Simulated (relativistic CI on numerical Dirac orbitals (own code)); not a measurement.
**Sensitivity of the levels of Lv3+ to α and to the nuclear radius**

Method of calculation: Dirac-Coulomb-Breit CI, orbitals from a KLI potential per configuration, valence Slater integrals scaled by 0.85, P86 correlation energy added to each configuration, derivatives by finite differences, QED left out (own radial code, finite nucleus).

Configurations in the expansion (outside the closed core [Rn] 5f14 6d10): 7s²7p, 7s²7d, 7s7p², 7s²8s, 7s²7f, 7s²8p, 7p³, 7s²6f. Levels of other configurations are missing.

With x = (α/α₀)² − 1 an excitation energy changes as ω = ω₀ + qx; K = 2q/ω₀ is the relative enhancement. Terms are leading LS components, so labels can repeat. The field-shift factor is F = δν/δ⟨r²⟩ for the transition from the lowest level.

Lowest level 7s²7p ²P°1/2.

```tsv
Level	ω₀ (cm⁻¹)	q (cm⁻¹)	K	F (GHz/fm²)
7s²7p ²P°3/2	77169.6	172700	4.48	-491
7s7p² ⁴P1/2	97737.8	81920	1.68	-1940
7s²8s ²S1/2	154653.4	113700	1.47	188
7s7p² ⁴P3/2	157347.7	237400	3.02	-2320
7s7p² ²D5/2	165204.7	218500	2.65	-1660
7s²7d ²D3/2	169758.5	186100	2.19	-693
7s²7d ²D5/2	180936.1	197600	2.18	-1040
7s7p² ²D3/2	182680.1	213200	2.33	-1940
7s²8p ²P°1/2	183021.2	122200	1.33	-119
7s7p² ²P1/2	183654.7	225000	2.45	-2190
7s²6f ²F°7/2	196083.1	171800	1.75	-287
7s²6f ²F°5/2	196661.0	173100	1.76	-294
7s²8p ²P°3/2	201966.1	158500	1.57	-228
```

For a near-neutral ion this model can misplace configurations by up to about 10,000 cm⁻¹ (more where the count of f electrons changes) and terms by 10 to 25 % of their spread. Rates follow the energies as ν³ (E1, M1) or ν⁵ (E2), so they and the lifetimes can be off by large factors. The fine structure of a lone outer electron comes out too small, for d and f at times inverted, and misplaced configurations move strength between like terms.
